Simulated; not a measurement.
Task: Excited configurations of Np3+: one electron is placed in a higher orbital outside [Rn] 5f3. The ground configuration is [Rn] 5f4. Method: scalar-relativistic Kohn-Sham, LDA (Slater exchange, Perdew-Wang correlation), spin-polarised, spherical densities, finite nucleus; open shells are filled with parallel spins first (spin-orbit coupling, left out, can overturn this in heavy ions); Fermi nuclear charge, rms radius 5.7436 fm; computed with a radial shooting solver on a logarithmic mesh with Libxc functionals. Excitation = E - E(ground); binding = E(ion) - E, where the ion is the core of charge +4; n* = 4/sqrt(2 binding) in atomic units, and the quantum defect is n - n*.

| outer orbital | excitation (eV) | binding (eV) | n* | quantum defect | eigenvalue (eV) | <r> (bohr) |
|---|---|---|---|---|---|---|
| 6f | 21.443 | 13.835 | 3.967 | 2.033 | -11.768 | 4.480 |
| 7s | 7.170 | 28.107 | 2.783 | 4.217 | -24.888 | 3.101 |
| 7p | 13.787 | 21.490 | 3.183 | 3.817 | -19.004 | 3.777 |
| 7d | 20.615 | 14.663 | 3.853 | 3.147 | -12.940 | 5.100 |
| 7f | 26.271 | 9.007 | 4.916 | 2.084 | -7.893 | 7.815 |

Estimate the row for 6d.

Result: excitation (eV) 6.107; binding (eV) 29.171; n* 2.732; quantum defect 3.268; eigenvalue (eV) -24.750; <r> (bohr) 2.407. The Delta-SCF ionisation energy is 35.277 eV (NIST Atomic Spectra Database: 33.8 eV, semi-empirical). Self-interaction in the functional shifts the binding energies and quantum defects, so they are the method's values and not measured ones. Open shells are spherical and high-spin; term and fine-structure splittings are not resolved. Spin-orbit splitting is averaged out at the scalar-relativistic level.

Run times: 8 timed runs behind this took 0.31 to 0.33 s of wall time each (median 0.32 s), on one thread (processor not recorded).
